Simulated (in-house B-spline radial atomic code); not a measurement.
# How G0W0 and RPA depend on the start: Mt4+

Configuration [Rn] 5f14 6d5, highest spin. Computed with a B-spline radial code for spherical atoms: all electrons, scalar-relativistic (spin-free one-electron X2C), finite nucleus, each spin shell either full or empty, empty states to l = 9 with an (l + 1/2)⁻⁴ tail; G0W0 by contour deformation at full frequency.

Without the two-electron picture change, the correlation of inner shells comes somewhat too large for so heavy an element.

```
            start  mean-field 6d up (eV)  G0W0 (eV)  QP weight  RPA correlation (Eh)
     Hartree-Fock                 -53.69     -54.35      0.969               -9.7339
         LDA VWN5                 -47.73     -54.60      0.906               -10.293
              PBE                 -47.57     -54.55      0.904               -10.287
             PBE0                 -49.32     -53.90      0.775               -10.136
           r2SCAN                 -48.02          ?          ?                     ?
             SCAN                 -48.11     -54.68      0.858               -10.212
             TPSS                 -47.54     -54.56      0.899               -10.266
        BHandHLYP                 -50.69     -54.26      0.942               -9.9963
        CAM-B3LYP                 -50.53     -54.32      0.936               -10.117
          LC-wPBE                 -52.07     -54.37      0.959               -10.137
            wB97X                 -51.42     -54.24      0.957               -10.098
           PBEsol                 -47.61     -54.56      0.904               -10.289
             BLYP                 -47.20     -54.59      0.914               -10.289
          r2SCAN0                 -49.66          ?          ?                     ?
LDA exchange-only                 -46.57     -54.69      0.925               -10.293
```

What G0W0 level, weight and RPA correlation energy follow from the r2SCAN start?

G0W0 level -54.59 eV, weight 0.872, RPA correlation -10.184 hartree.

What G0W0 level, weight and RPA correlation energy follow from the r2SCAN0 start?

G0W0 level -53.99 eV, weight 0.848, RPA correlation -10.066 hartree.

How much of the dependence on the start does G0W0 remove?

The mean-field levels span 7.12 eV and the G0W0 levels 0.797 eV. Against 50 ± 1.9 eV (NIST, tabulated theory) the G0W0 removal energies are off by +3.90 to +4.69 eV, with spin-orbit coupling, Breit and QED terms left out.

Timing: 11 timed runs behind this took 12 to 16 s of wall time each (median 14 s), on one thread (processor not recorded).
